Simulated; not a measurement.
A nudged elastic band was laid between two geometries of ClGeH3 (5 atoms, charge 0, multiplicity 1).

Theory: RKS revPBE-D4/def2-SVP.

```json
{
  "movable images": "5",
  "climbing image": "yes",
  "spring": "5.0 eV/Å²",
  "optimiser": "quadratic models (default)",
  "start path": "through a guess of the saddle point",
  "force threshold": "0.03 eV/Å",
  "iteration limit": "60",
  "end points": "relaxed"
}
```

Image 0:

```xyz
5
Properties=species:S:1:pos:R:3
Ge 0.268 0.019 0.189
H 0.241 -0.037 1.737
H 1.718 -0.037 -0.352
H -0.487 1.262 -0.344
Cl -0.779 -1.754 -0.551
```

Image 6:

```xyz
5
Properties=species:S:1:pos:R:3
Ge 0.125 0.093 -0.969
H 1.026 0.200 1.315
H 1.622 -0.091 0.909
H -0.758 1.016 0.036
Cl -1.054 -1.765 -0.612
```

(1) What changes between the two ends?

(2) What energy profile does the band end with?

(3) What is the geometry of the highest image?

(4) What are the harmonic wavenumbers there?

Results:

(1) Bonds broken: Ge1–H2, Ge1–H3. Bonds formed: H2–H3. ClGeH3 becomes ClGeH + H2.

(2) The forces met the threshold. The highest image is number 3 of 0 to 6, 213.6 kJ/mol above the first end and 106.6 kJ/mol above the last; the last end lies 107.1 kJ/mol above the first. A vibrational analysis at the climbing image gives one clearly imaginary mode, 1066i cm⁻¹: a first-order saddle point. The orbitals stay closed-shell, which can raise the energy where a bond breaks towards radicals; this wasn't checked here.

| image | path coordinate (Å) | energy (kJ/mol) | Ge1–H2 (Å) | Ge1–H3 (Å) | H2–H3 (Å) |
| --- | --- | --- | --- | --- | --- |
| 0 | 0.00 | 0.0 | 1.55 | 1.55 | 2.56 |
| 1 | 0.42 | 38.3 | 1.52 | 1.53 | 2.18 |
| 2 | 0.85 | 145.0 | 1.59 | 1.52 | 1.80 |
| 3 | 1.27 | 213.6 | 1.78 | 1.57 | 1.42 |
| 4 | 1.64 | 158.5 | 1.93 | 1.72 | 1.01 |
| 5 | 2.01 | 110.3 | 2.20 | 2.10 | 0.79 |
| 6 | 2.38 | 107.1 | 2.46 | 2.41 | 0.78 |

(3) 
```xyz
5
Properties=species:S:1:pos:R:3
Ge 0.308 0.027 -0.490
H 0.511 0.139 1.271
H 1.601 -0.118 0.393
H -0.569 1.225 -0.023
Cl -0.891 -1.820 -0.472
```

(4) 1066i, 392, 439, 513, 590, 880, 1216, 2001, 2050 cm⁻¹.

Time of the run: 66 s on 1 thread of Arm Neoverse V1, on a shared host, peak memory 0.11 GiB.
